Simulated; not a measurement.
Values are calculated unless marked as measured or tabulated.
The polonium ion Po4+, configuration [Xe] 4f14 5d10 6s1.75 7s0.25 (fractional occupations, a model configuration).

Code: a radial shooting solver on a logarithmic mesh with Libxc functionals. Model: scalar-relativistic Kohn-Sham, PBE, spin-polarised, spherical densities, finite nucleus; open shells are filled with parallel spins first (spin-orbit coupling, left out, can overturn this in heavy ions); Fermi nuclear charge, rms radius 5.5628 fm.

Energy parts (hartree):
part                       energy
total                 -22181.9911
kinetic                25230.8697
electron-nucleus      -55372.5869
Hartree                 8361.1714
exchange-correlation    -401.4453

Orbitals (lengths in bohr, moments of r in powers of bohr):
orbital  occ.  eigenvalue (hartree)   <1/r>      <r>
1s up       1             -3427.005   105.2  0.01554
1s down     1             -3427.004   105.2  0.01554
2s up       1             -619.8579   24.73  0.06539
2s down     1             -619.8577   24.73  0.06539
2p up       3             -529.2020   21.54  0.05968
2p down     3             -529.2018   21.54  0.05968
3s up       1             -151.6295   9.161   0.1687
3s down     1             -151.6292   9.161   0.1687
3p up       3             -125.8051   8.241   0.1711
3p down     3             -125.8048   8.241   0.1711
3d up       5             -100.2086   7.718   0.1551
3d down     5             -100.2084   7.718   0.1551
4s up       1             -36.46051   3.958   0.3701
4s down     1             -36.46007   3.958   0.3701
4p up       3             -27.99630   3.546   0.3954
4p down     3             -27.99580   3.546   0.3954
4d up       5             -18.42727   3.193   0.4142
4d down     5             -18.42669   3.193   0.4142
4f up       7              -7.92339   2.815   0.4288
4f down     7              -7.92276   2.815   0.4288
5s up       1              -7.86231   1.693   0.8091
5s down     1              -7.86123   1.693   0.8090
5p up       3              -5.45065   1.456   0.9193
5p down     3              -5.44906   1.456   0.9190
5d up       5              -2.75357   1.132    1.154
5d down     5              -2.74927   1.134    1.153
6s up       1              -2.02286  0.6877    1.877
6s down  0.75              -2.00977  0.6888    1.874
6p up       0              -1.48502  0.5640    2.258
6p down     0              -1.47021  0.5653    2.252
6d up       0              -0.91672  0.4085    3.106
6d down     0              -0.89711  0.4134    3.066
7s up    0.25              -0.89150  0.3413    3.787

The highest occupied level is 7s up at -24.259 eV. The configuration is held as typed, so some empty levels lie below it. Summed over all electrons, <r^2> = 40.23 bohr^2, which gives a Langevin (diamagnetic) susceptibility term of -31.9 x 10^-6 cm^3/mol. The electron density at the nucleus is 3.488e+06 e/bohr^3 (large components only). The spin density at the nucleus is 155.5 e/bohr^3 (1s 0.5, 2s 0.2, 3s 0.1, 4s 0.0, 5s -0.1, 6s 120.9, 7s 34.0). The density falls to 0.001 e/bohr^3 at r = 3.54 bohr. Spin moment in Bohr magnetons: 0.5.

The run behind this took 0.32 s (wall time) on one thread (processor not recorded).
